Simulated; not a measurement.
Ideal-gas functions of BF₄HSi, SMILES `FB[Si](F)(F)F` at 800 K and 1 bar, from a frequency run at PBE0-D4/def2-TZVP.

Molar mass 115.9 g/mol, point group Cs (symmetry number 1), electronic degeneracy 1, moments of inertia 128.226, 271.023, 276.022 u Å². Harmonic wavenumbers (cm⁻¹, unscaled): 30, 118, 172, 261, 306, 322, 422, 621, 791, 869, 967, 974, 1111, 1352, 2610.

Use S(trans) = R[1.5 ln M + 2.5 ln T − 1.1517]; rotational temperatures θ = 24.2544 K / I; S(rot) = R[ln(√π/σ · √(T³/θAθBθC)) + 1.5]; for each mode x = 1.438777 ν̃/T, S = R[x/(eˣ − 1) − ln(1 − e⁻ˣ)] and H = RT x/(eˣ − 1); 1 cm⁻¹ = 0.0119627 kJ/mol; R = 8.31446 J/(mol·K).

Q: By hand: the entropy, in J/(mol·K).

A: Translation 188.6. Rotation: θ = 0.1892, 0.0895, 0.0879 K, giving 127.7. Vibration, mode by mode: 32.59, 21.22, 18.10, 14.68, 13.38, 12.97, 10.80, 7.81, 6.05, 5.40, 4.69, 4.64, 3.82, 2.71, 0.44, in all 159.3. Electronic 0.0. Sum 475.6 J/(mol·K).

Q: By hand: H − E and G − E in kJ/mol, counted from the electronic energy.

A: Zero-point energy ½ × 10926 × 0.0119627 = 65.4; thermal vibration 55.9; translation, rotation and pV give 4 RT = 26.6. H − E = 147.9 kJ/mol, and G − E = 147.9 − 800 × 475.6/1000 = -232.6 kJ/mol.

Vibration gives 33 % of the entropy, 53.8 J/(mol·K) of it from the modes under 150 cm⁻¹: soft modes count most, and the harmonic formula is weakest for them. The sum counts one conformer and one mirror image; others add a mixing term.

Wall times of runs on this molecule (7 atoms): PBE0-D4/def2-TZVP relaxation, 15 s; PBE0-D4/def2-TZVP vibrational analysis, 57 s. They ran on 4 threads of Arm Neoverse V2. The hosts were shared, and the program was a development build.
